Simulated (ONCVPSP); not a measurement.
# Cutoff test, nobelium, ONCV

No (Z = 102), optimised norm-conserving Vanderbilt (ONCV), made with ONCVPSP 4.0.1 (Wu-Cohen, scalar-relativistic). Core [Xe] 4f14, reference 5d10 5f14 6s2 6p6 7s1.5 7p0.5. Waves: 6s+7s: rc 1.90 bohr, ncon 4, nbas 8, qcut 5.4 1/bohr, 2 projectors; 6p+7p: rc 2.65 bohr, ncon 5, nbas 10, qcut 6 1/bohr, 2 projectors; 5d: rc 0.90 bohr, ncon 3, nbas 8, qcut 17 1/bohr, 2 projectors, debl 0.8 Ha; 5f: rc 0.90 bohr, ncon 4, nbas 7, qcut 14.2 1/bohr, local. Local part: the f channel. Core correction: Teter function, fcfact 4.75, rcfact 1.05.

In the d channel the program set the typed energies aside and used -5.423, 0.250 Ha.

Problem. For each optimised wave give the share of its norm inside rc, the residual kinetic energy above qcut (Ha) and the cutoffs (Ha) for errors of 10, 1, 0.1 and 0.01 mHa per electron.

Solution.

```tsv
wave	norm inside rc	residual KE	10 mHa	1 mHa	0.1 mHa	0.01 mHa
6s	0.950	1.5e-04	8.9	12.2	18.3	48.3
7s	0.053	9.5e-05	5.6	11.2	14.6	37.7
6p	0.959	9.2e-08	5.3	6.9	9.2	13.6
7p	0.031	3.1e-08	3.2	5.0	6.8	11.9
5d	0.796	7.8e-07	52.3	95.1	115.5	128.9
d projector 2	0.038	1.6e-07	44.2	56.8	102.3	121.6
5f	0.451	6.5e-04	80.9	97.5	214.7	258.8
```

The occupied waves need 97 Ha and 215 Ha for 1 and 0.1 mHa. Note: ghosts flagged at negative energy: s at -441.6 eV, p at -194.8 eV; GHOST(+) flags only above 600 eV. A true bound ghost makes a file unfit for plane-wave use. 1 of 4 tests not solved or not reliable.

The ONCVPSP run behind this needed 7.6 s of wall time on one thread (processor not recorded).
